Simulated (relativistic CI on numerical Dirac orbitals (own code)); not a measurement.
## Line list: Electric-dipole lines, Bk LXXXVII

These numbers are calculated, not measured: Dirac-Coulomb-Breit CI, separate exchange-only KLI orbitals for each configuration, a model potential for QED, unscaled Slater integrals (own radial code, finite nucleus).

CI space (outside the closed core [Ne]): 3s, 3p, 3d, 4s, 4p, 4d, 4f, 5s, 5p, 5d, 5f, 5g, 6s, 6p, 6d, 7s, 7p. Levels of other configurations are missing.

| λ vac (nm) | Lower | Upper | A (s⁻¹) | log gf | S velocity/length |
| --- | --- | --- | --- | --- | --- |
| 0.15895 | 3d 2D_3/2 [4] | 5f 2F°_5/2 [18] | 2.82e+14 | -0.19 | 1.00 |
| 0.16451 | 3d 2D_5/2 [5] | 5f 2F°_7/2 [19] | 2.77e+14 | -0.05 | 1.00 |
| 0.21904 | 3p 2P°_3/2 [3] | 4d 2D_5/2 [10] | 3.95e+14 | 0.23 | 0.99 |
| 0.22760 | 3d 2D_3/2 [4] | 4f 2F°_5/2 [11] | 7.94e+14 | 0.57 | 1.00 |
| 0.23793 | 3d 2D_5/2 [5] | 4f 2F°_7/2 [12] | 8.06e+14 | 0.74 | 1.00 |
| 0.47651 | 4p 2P°_3/2 [8] | 5d 2D_5/2 [17] | 7.76e+13 | 0.20 | 1.00 |
| 0.49059 | 4d 2D_3/2 [9] | 5f 2F°_5/2 [18] | 1.39e+14 | 0.48 | 1.00 |
| 0.51029 | 4d 2D_5/2 [10] | 5f 2F°_7/2 [19] | 1.48e+14 | 0.66 | 1.00 |
| 0.51987 | 4f 2F°_5/2 [11] | 5g 2G_7/2 [20] | 2.41e+14 | 0.89 | 1.00 |
| 0.52851 | 4f 2F°_7/2 [12] | 5g 2G_9/2 [21] | 2.44e+14 | 1.01 | 1.00 |
| 0.74105 | 3p 2P°_1/2 [2] | 3d 2D_3/2 [4] | 1.97e+13 | -0.19 | 1.03 |
| 0.74555 | 3s 2S_1/2 [1] | 3p 2P°_3/2 [3] | 2.68e+13 | -0.05 | 1.00 |
| 0.88263 | 5p 2P°_3/2 [15] | 6d 2D_5/2 [26] | 2.22e+13 | 0.19 | 1.00 |
| 1.8238 | 4s 2S_1/2 [6] | 4p 2P°_3/2 [8] | 6.35e+12 | 0.10 | 1.01 |
| 1.8331 | 4p 2P°_1/2 [7] | 4d 2D_3/2 [9] | 5.56e+12 | 0.05 | 1.01 |
| 3.6453 | 5s 2S_1/2 [13] | 5p 2P°_3/2 [15] | 2.04e+12 | 0.21 | 1.01 |
| 3.6723 | 5p 2P°_1/2 [14] | 5d 2D_3/2 [16] | 1.90e+12 | 0.19 | 1.00 |
| 6.4079 | 6s 2S_1/2 [22] | 6p 2P°_3/2 [24] | 8.04e+11 | 0.30 | 1.01 |
| 6.4579 | 6p 2P°_1/2 [23] | 6d 2D_3/2 [25] | 7.70e+11 | 0.28 | 1.00 |
| 10.310 | 7s 2S_1/2 [27] | 7p 2P°_3/2 [29] | 3.64e+11 | 0.37 | 1.02 |

Terms are leading LS components. Brackets give the number of a level in order of energy, since labels repeat. The list gives strong lines, with weight on those to low levels. Levels whose partners in the same complex of configurations lie outside the list can be far off, and so can their lines. Rates are taken at the computed energies, electric ones in the length gauge. A velocity-to-length ratio far from 1 marks an uncertain rate.

At this charge energies of transitions that change n are usually good to better than 1 %, and those within a shell (Δn = 0) to a few per cent.

The run behind this took 0.99 s of wall time on one thread (processor not recorded).
